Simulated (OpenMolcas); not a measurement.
**V3+: ligand-field states by method**

V3+ with 6 ligands (hydrogen cyanide (N-bound)) in octahedral coordination (Oh) at 2.02 Å. Ligand basis ANO-RCC-VDZP.
```
V     0.0000    0.0000    0.0000
N     2.0200    0.0000    0.0000
C     3.1700    0.0000    0.0000
H     4.2400    0.0000    0.0000
N     0.0000    2.0200    0.0000
C     0.0000    3.1700    0.0000
H     0.0000    4.2400    0.0000
N    -2.0200    0.0000    0.0000
C    -3.1700    0.0000    0.0000
H    -4.2400    0.0000    0.0000
N     0.0000   -2.0200    0.0000
C     0.0000   -3.1700    0.0000
H     0.0000   -4.2400    0.0000
N     0.0000    0.0000    2.0200
C     0.0000    0.0000    3.1700
H     0.0000    0.0000    4.2400
N     0.0000    0.0000   -2.0200
C     0.0000    0.0000   -3.1700
H     0.0000    0.0000   -4.2400
```

- Program: OpenMolcas
- Basis: ANO-RCC-VDZP [5s4p2d1f]
- Scalar Hamiltonian: DKH2, point nucleus
- Active space: 2 electrons in 5 orbitals (3d)
- State averaging: 2S+1 = 3 even, 10 roots; 2S+1 = 1 even, 15 roots
- Spin-orbit coupling: state interaction with AMFI integrals over the reference wave functions

I. CASSCF
II. SS-CASPT2, IPEA 0.25 Eh, imaginary shift 0.1 Eh (closed shells correlated: 3s 3p and the ligand valence shells)

Spin-free states (labels of O, the rotations of Oh) in cm-1, each column counted from its own energy of the first state listed:

| State | Degeneracy | I | II |
| --- | --- | --- | --- |
| 3T1 | 3 | 0 | 0 |
| 1T2 | 3 | 13313 | 9810 |
| 1E | 2 | 13570 | 10240 |
| 3T2 | 3 | 17876 | 20250 |
| 1A1 | 1 | 28194 | 22140 |
| 3T1 | 3 | 30511 | 29990 |
| 1T2 | 3 | 32927 | 31730 |
| 1T1 | 3 | 36178 | 35220 |
| 3A2 | 1 | 37492 | 42040 |
| 1E | 2 | 52895 | 54100 |
| 1A1 | 1 | 71666 | 67910 |

From I to II, I's first state of the same spin (3T2) moves from 17876 to 20250 cm-1, by about +2400 cm-1.

From I to II, I's first state of another spin (1T2) moves from 13313 to 9810 cm-1, by about -3500 cm-1.

I: A least-squares ligand-field fit to the states below 45000 cm-1, each weighted by its degeneracy and with a free common offset, gives 10Dq = 19542 cm-1, B = 958 cm-1 and C = 3432 cm-1 (C/B = 3.58), with an rms deviation of 52 cm-1. 

II: A least-squares ligand-field fit to the states below 45000 cm-1, each weighted by its degeneracy and with a free common offset, gives 10Dq = 22037 cm-1, B = 764 cm-1 and C = 2595 cm-1 (C/B = 3.40), with an rms deviation of 276 cm-1. 

From I to II, 10Dq changes by +13 %, B by -20 % and C by -24 %.

χT at 300 K: I 0.91, II 0.91 cm3 K/mol.

Roots that are degenerate in the reference are averaged as groups; the widest CASPT2 spread within a group is 330 cm-1 (the 3-fold group of multiplicity 1 near 31700 cm-1 above the lowest state of its run, II). Shifts and gaps below about the spread of the groups concerned are not significant. Over all roots computed the reference weight is 0.57 to 0.58 in II; a low but even weight reflects the number of correlated electrons. An orbital triplet at a regular site is open to Jahn-Teller coupling, which can distort the site and quench the lowest spin-orbit gaps and is left out. Ligand-to-metal charge-transfer states are missing. With no ligand orbital active B as a rule stays too high, so bands that hang on it stand too high and its fall with covalency is understated. No π* orbital is active, which lowers the field, and the bond length is a model value, so 10Dq can be off either way by tens of per cent, and charge-transfer states below the high d-d states are missing. Without dynamic correlation the repulsion within the d shell is too large (B by tens of per cent), so at a given field states of lower spin stand too high (holds for I). With one d shell and no ligand orbital active, 10Dq can be off by a tenth or more (holds for II). No measured value stands beside these numbers; the geometry was imposed, not optimised, and the real ion may take another.

Time and hardware: of two timed runs behind this (inputs of 19 atoms), the shorter took 66 s of wall time and the longer 6.3 min, on one thread of Arm Neoverse V1. Launch command: `OMP_NUM_THREADS=1 MOLCAS_MEM=2457 MOLCAS_PROJECT=a pymolcas a.inp > a.log`. The hosts were shared, so the times are rough.
